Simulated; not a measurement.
Results of a calculation; reference values are marked as such.
Species: P. Configuration: [He] 2s2 2p5 3s2 3p3 4p1 (not the ground configuration).

Code: a radial shooting solver on a logarithmic mesh with Libxc functionals. Model: Dirac Kohn-Sham, PBE, spin-unpolarised, spherical densities, finite nucleus; open shells fill j = l - 1/2 first; Fermi nuclear charge, rms radius 3.1889 fm.

Energy parts (eV):
part                      energy
total                  -9166.220
kinetic                 9201.846
electron-nucleus      -21614.344
Hartree                 3842.495
exchange-correlation    -596.217

Orbitals (lengths in bohr, moments of r in powers of bohr; r(90%) holds 90 % of the orbital's charge):
| orbital | occ. | eigenvalue (eV) | <1/r> | <r> | r(90%) |
|---|---|---|---|---|---|
| 1s1/2 | 2 | -2123.416 | 14.65 | 0.1035 | 0.185 |
| 2s1/2 | 2 | -200.7919 | 2.897 | 0.5071 | 0.793 |
| 2p1/2 | 2 | -153.4325 | 2.806 | 0.4654 | 0.773 |
| 2p3/2 | 3 | -152.4465 | 2.789 | 0.4675 | 0.776 |
| 3s1/2 | 2 | -22.4350 | 0.8109 | 1.700 | 2.55 |
| 3p1/2 | 2 | -12.6590 | 0.6982 | 1.942 | 3.00 |
| 3p3/2 | 1 | -12.5759 | 0.6955 | 1.949 | 3.01 |
| 4p1/2 | 1 | -1.2965 | 0.1623 | 7.698 | 11.3 |
| 4p3/2 | 0 | -1.2923 | 0.1620 | 7.712 | 11.3 |

The highest occupied level is 4p1/2 at -1.297 eV. Summed over all electrons, <r^2> = 89.15 bohr^2, which gives a Langevin (diamagnetic) susceptibility term of -70.6 x 10^-6 cm^3/mol. The density falls to 0.001 e/bohr^3 at r = 3.92 bohr.

The calculation behind this took 0.09 s of wall time on one thread (processor not recorded).
